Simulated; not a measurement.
A nudged elastic band was laid between two geometries of H9NSSi2Sn (14 atoms, charge 0, multiplicity 1).

All numbers below come from an electronic-structure code, RKS B3LYP-D4/def2-SVP.

* movable images: 9
* climbing image: yes
* spring: 5.0 eV/Å²
* optimiser: quadratic models (default)
* start path: IDPP
* force threshold: 0.05 eV/Å
* iteration limit: 33
* end points: relaxed

Image 0:

```xyz
14
Properties=species:S:1:pos:R:3
N -1.342 1.728 -0.215
Sn 0.019 0.175 -0.290
Si 2.071 0.898 1.103
Si -1.246 -1.956 0.453
S 0.913 -0.213 -2.567
H -2.189 1.539 -0.753
H -0.955 2.602 -0.574
H 3.099 -0.181 1.065
H 1.661 1.136 2.518
H 2.653 2.152 0.542
H -2.362 -2.233 -0.499
H -1.807 -1.783 1.824
H -0.304 -3.111 0.446
H -0.227 -0.784 -3.024
```

Image 10:

```xyz
14
Properties=species:S:1:pos:R:3
N -1.541 1.547 -0.250
Sn -0.122 0.047 -0.314
Si 1.932 0.919 0.995
Si -1.266 -2.110 0.534
S 0.609 -0.497 -2.619
H -2.365 1.329 -0.814
H -1.186 2.444 -0.584
H 2.992 -0.130 0.999
H 1.560 1.251 2.401
H 2.464 2.145 0.329
H -2.434 -2.442 -0.332
H -1.733 -1.913 1.937
H -0.289 -3.236 0.494
H 1.366 0.618 -2.747
```

**Question.** What changes between the two ends?

**Answer.** No bond is made or broken. The dihedral N1–Sn2–S5–H14 goes from -74 to 75°. The two ends are copies of one structure, up to a mirror image or an exchange of like atoms.

**Question.** What energy profile does the band end with?

**Answer.** It converged. The highest image is number 5 of 0 to 10, 0.038 eV above the ends, which have the same energy within 2 meV. A vibrational analysis at the climbing image gives one clearly imaginary mode, 142i cm⁻¹: a first-order saddle point.

```
image  path coordinate (Å)  energy (eV)  dihedral N1–Sn2–S5–H14 (°)
    0                 0.00        0.000                         -74
    1                 0.31        0.003                         -61
    2                 0.61        0.012                         -47
    3                 0.92        0.024                         -33
    4                 1.22        0.034                         -17
    5                 1.53        0.038                           0
    6                 1.84        0.034                          18
    7                 2.15        0.023                          34
    8                 2.45        0.011                          48
    9                 2.76        0.003                          61
   10                 3.07        0.000                          75
```

**Question.** What is the geometry of the highest image?

**Answer.** 
```xyz
14
Properties=species:S:1:pos:R:3
N -1.475 1.474 -0.325
Sn -0.003 0.033 -0.282
Si 1.998 1.036 1.017
Si -1.087 -2.128 0.642
S 0.786 -0.462 -2.591
H -2.308 1.196 -0.846
H -1.165 2.369 -0.705
H 3.115 0.047 1.024
H 1.610 1.342 2.425
H 2.456 2.288 0.347
H -2.231 -2.529 -0.228
H -1.577 -1.915 2.035
H -0.068 -3.218 0.645
H -0.065 0.440 -3.129
```

**Question.** What are the harmonic wavenumbers there?

**Answer.** 142i, 61, 71, 71, 78, 80, 116, 137, 210, 276, 314, 323, 459, 477, 486, 505, 515, 610, 658, 814, 852, 876, 940, 942, 942, 944, 1538, 2207, 2210, 2224, 2226, 2226, 2227, 2679, 3496, 3591 cm⁻¹.

The run took 5.2 min on 2 threads of Arm Neoverse V2, on a shared host, peak memory 0.4 GiB.
